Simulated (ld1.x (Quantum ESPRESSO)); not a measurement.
# Logarithmic derivatives: erbium, TM

erbium (Er), norm-conserving Troullier–Martins (Kleinman–Bylander form), made with ld1.x (Quantum ESPRESSO) 7.5 (LDA (PZ), scalar-relativistic). Core [Kr] 4d10, reference 4f12 5s2 5p6 5d0 6s2 6p0. Waves: 5s (bound): rc 2.00 bohr; 5p (bound): rc 1.60 bohr; 4f (bound): rc 1.05 bohr; 5d (bound, empty): rc 2.25 bohr. Local part: the d channel. Core correction: none.

Occupied shells without a wave of their own: 6s. They enter only through the test configuration that unscreens the potential.

The phase is arctan(r·u′/u) with u = r·R(r), unwrapped; energies in Ry, scanned from -6 to 5 Ry. A pole is an energy at which the radial function vanishes at the test radius. The pseudo phase is shifted by a multiple of π to meet the all-electron one at the reference energy, and phase errors are pseudo minus all-electron; the curves can meet again beyond the range given. Levels narrower than the energy grid can be missing from the lists of poles.

For each channel, where are the poles, and over which energies does the pseudopotential scatter like the atom?

```csv
channel,radius (bohr),reference energy (Ry),"poles, all-electron","poles, pseudo",unbroken range about the reference energy with phases within 0.05 rad,phase error 1 Ry above the reference energy (rad)
s,2.46,-3.82,"-3.67, 4.65",-3.67,below -0.5,+0.003
p,2.46,-1.95,-1.55,"-1.56, 1.69",below -0.4,-0.017
d,2.46,-0.08,1.44,1.43,below 4.0,-0.001
f,2.46,-0.25,-0.18,-0.18,below 1.5,+0.012
```

Phases in the s channel:

```
E (Ry)  all-electron  pseudo
 -6.00         1.371   1.372
 -5.74         1.363   1.364
 -5.48         1.353   1.353
 -5.22         1.340   1.341
 -4.96         1.322   1.323
 -4.70         1.295   1.297
 -4.44         1.245   1.248
 -4.18         1.100   1.104
 -3.92        -0.672  -0.668
 -3.66        -1.580  -1.579
 -3.40        -1.688  -1.686
 -3.14        -1.733  -1.731
 -2.88        -1.763  -1.760
 -2.62        -1.788  -1.784
 -2.36        -1.810  -1.805
 -2.10        -1.833  -1.826
 -1.84        -1.857  -1.849
 -1.58        -1.885  -1.874
 -1.32        -1.918  -1.903
 -1.06        -1.958  -1.938
 -0.80        -2.009  -1.980
 -0.54        -2.077  -2.034
 -0.28        -2.171  -2.105
 -0.02        -2.308  -2.204
  0.24        -2.519  -2.345
  0.50        -2.845  -2.557
  0.76        -3.282  -2.871
  1.02        -3.704  -3.275
  1.28        -4.007  -3.666
  1.54        -4.201  -3.958
  1.80        -4.329  -4.153
  2.06        -4.417  -4.284
  2.32        -4.481  -4.375
  2.58        -4.529  -4.442
  2.84        -4.567  -4.493
  3.10        -4.598  -4.533
  3.36        -4.624  -4.566
  3.62        -4.646  -4.593
  3.88        -4.665  -4.616
  4.14        -4.683  -4.635
  4.40        -4.698  -4.653
  4.66        -4.713  -4.668
  4.92        -4.726  -4.683
```

Time and hardware: the run behind this took 3.3 s on one thread (processor not recorded).
